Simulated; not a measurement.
Results of a calculation; reference values are marked as such.
Species: Mt. Configuration: [Rn] 5f14 6d(up 3.875, down 3.125) 7s2 (fractional occupations, a model configuration). Level of theory: scalar-relativistic Kohn-Sham, r2SCAN, spin-polarised, spherical densities, finite nucleus; meta-GGA in the generalised Kohn-Sham scheme; Fermi nuclear charge, rms radius 6.02 fm (estimated from 0.836 A^(1/3) + 0.57 fm) (a radial shooting solver on a logarithmic mesh with Libxc functionals).

Unscreened Slater integrals over Kohn-Sham orbitals (eV). They are taken over the spin-up orbitals.

| integral | value |
|---|---|
| F0(6d,6d) | 12.581 |
| F2(6d,6d) | 6.5187 |
| F4(6d,6d) | 4.3006 |
| F0(6d,7s) | 10.358 |
| G2(6d,7s) | 3.7721 |
| F0(6d,5f) | 16.072 |
| F2(6d,5f) | 4.5303 |
| F4(6d,5f) | 2.2167 |
| G1(6d,5f) | 1.6036 |
| G3(6d,5f) | 1.4000 |
| G5(6d,5f) | 1.1168 |
| F0(7s,7s) | 9.2279 |
| F0(7s,5f) | 11.873 |
| G3(7s,5f) | 0.48646 |
| F0(5f,5f) | 31.719 |
| F2(5f,5f) | 16.106 |
| F4(5f,5f) | 10.707 |
| F6(5f,5f) | 7.9432 |

Derived for the open shells (J is the average intra-shell exchange parameter used in DFT+U). 6d: Racah B = F2/49 - 5 F4/441 = 0.08427 eV, C = 35 F4/441 = 0.3413 eV, C/B = 4.05, F4/F2 = 0.660, J = (F2 + F4)/14 = 0.7728 eV.

Run time: the calculation behind this took 0.35 s of wall time on one thread (processor not recorded).
